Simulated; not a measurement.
Problem. Numerical settings for neutral livermorium, [Rn] 5f14 6d10 7s2 7p4. Method: scalar-relativistic Kohn-Sham, r2SCAN, spin-polarised, spherical densities, finite nucleus; open shells are filled with parallel spins first (spin-orbit coupling, left out, can overturn this in heavy ions); meta-GGA in the generalised Kohn-Sham scheme; Fermi nuclear charge, rms radius 6.12 fm (estimated from 0.836 A^(1/3) + 0.57 fm); computed with a radial shooting solver on a logarithmic mesh with Libxc functionals. The defaults (mesh step 0.008 in ln r, mesh end at 40 bohr or more with all orbitals vanishing there, Anderson mixing 0.5 over 9 steps, residual threshold near 1e-9 with the energy settled to 1e-9 hartree or 1e-11 of itself, here a cap of 68 iterations) give E = -51652.061 hartree and 7p at -4.344 eV in 11 iterations. Times are rough (one thread of a shared host). One setting is changed at a time: mesh step in ln r 0.12; mesh step in ln r 0.03; mesh step in ln r 0.2; mesh end (bohr) 8; mesh end (bohr) 5; residual threshold 0.001; residual threshold 0.01; mixing 2.5; linear mixing, mixing 0.8; linear mixing, mixing 0.5; mixing history 3; iteration cap 8. Which runs fail to converge, and which converge to a wrong energy?

Solution. Not converged within the cap: mesh step in ln r 0.12; mesh step in ln r 0.2; iteration cap 8. Settings that end as converged yet miss the energy by more than 1 mhartree: mesh end (bohr) 8 (+0.00455 hartree); mesh end (bohr) 5 (+0.196 hartree).

Timing: 13 timed runs behind this (3 unconverged or failed) lasted 0.01 to 5.5 s of wall time each (median 0.44 s), on one thread of Arm Neoverse N1. The machines were shared with other jobs, which can slow a run.
